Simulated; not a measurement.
`[CH3][Y]([F])[F]` and `[F][Y]([F])[F]` differ in one atom or group.

PBE0-D4/def2-TZVP geometries, multiplicity 1.

Elements past krypton have def2 core potentials.

```tsv
property	`[CH3][Y]([F])[F]`
HOMO–LUMO gap (PBE/def2-TZVPP) / eV	2.80
HOMO energy (B3LYP/def2-TZVPP) / eV	-6.73
HOMO–LUMO gap (ωB97M-V/def2-TZVPP) / eV	8.21
size of the dipole moment (B3LYP/def2-TZVPP) / D	2.92
LUMO energy (PBE/def2-TZVPP) / eV	-2.90
LUMO energy (B3LYP/def2-TZVPP) / eV	-2.54
```

Task: Give the same properties after the change, and the shifts. (Estimate.)

Result: Computed: 
```tsv
property	`[F][Y]([F])[F]`	shift
HOMO–LUMO gap (PBE/def2-TZVPP) / eV	5.47	2.67
HOMO energy (B3LYP/def2-TZVPP) / eV	-10.28	-3.55
HOMO–LUMO gap (ωB97M-V/def2-TZVPP) / eV	12.01	3.80
size of the dipole moment (B3LYP/def2-TZVPP) / D	0.00	-2.92
LUMO energy (PBE/def2-TZVPP) / eV	-3.13	-0.23
LUMO energy (B3LYP/def2-TZVPP) / eV	-2.77	-0.23
```

With PBE0 the HOMO falls by 3.60 eV and the LUMO falls by 0.22 eV, so the gap widens by about 3.38 eV. PBE moves the HOMO by -2.91 eV and ωB97M-V by -3.88 eV.

B3LYP here is the variant with VWN-RPA as its local correlation; programs differ in this.

Wall-clock times of runs on species here (4 to 7 atoms): PBE0-D4/def2-TZVPP single point (2 runs), 1.4 to 1.5 s each; B97M-V/def2-TZVPP single point (2 runs), 3.9 to 6.5 s each; PBE0-D4/def2-TZVP relaxation (2 runs), 12 to 13 s each; PBE0-D4/def2-TZVP vibrational analysis (2 runs), 29 to 35 s each. They ran on 2 to 4 threads (processor not recorded). The program was a development build.
